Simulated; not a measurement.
PBE exchange is replaced step by step with exact exchange (0 % is PBE, 25 % PBE0; no dispersion term), basis def2-SVP. System: Al7 (the lowest doublet isomer of a short search). Total charge 0; doublet. Geometry: r2SCAN-D4/def2-SVP, each spin state at its own.

The relaxed quartet has other bonds than the doublet, so its gap is one between isomers.

Geometry of the doublet:

```xyz
7

Al   -1.824   -0.158    1.062
Al   -0.959    1.043   -1.043
Al    0.674   -0.811    1.836
Al   -0.328   -1.690   -0.365
Al    1.711    0.341   -0.219
Al    0.641   -0.466   -2.473
Al    0.085    1.740    1.203
```

The structure comes from a short search, and lower isomers may exist.

HOMO and LUMO are taken over both spins.

| exact exchange (%) | HOMO (eV) | LUMO (eV) | gap (eV) | ⟨S²⟩ | quartet − doublet (kJ/mol) |
| --- | --- | --- | --- | --- | --- |
| 10 | -4.78 | -3.44 | 1.34 | 0.760 | 97.2 |
| 40 | -5.65 | -2.86 | 2.80 | 0.780 | 78.8 |

Task: Estimate the row for 15 %.

Result: 
```json
{"exact exchange (%)": "15", "HOMO (eV)": "-4.92", "LUMO (eV)": "-3.34", "gap (eV)": "1.58", "⟨S²⟩": "0.762", "quartet − doublet (kJ/mol)": "94.3"}
```

Run times: 6 timed runs behind this (inputs of 7 atoms) took 3 to 6 s of wall time each (median 3.4 s), on 4 threads of Intel Xeon 6975P-C. Launch command: `dft run in.yaml --threads 4 --pin off --events-out ev --progress --plain --max-ram 4787MiB`. The hosts were shared, so the times are rough. The program was a development build.
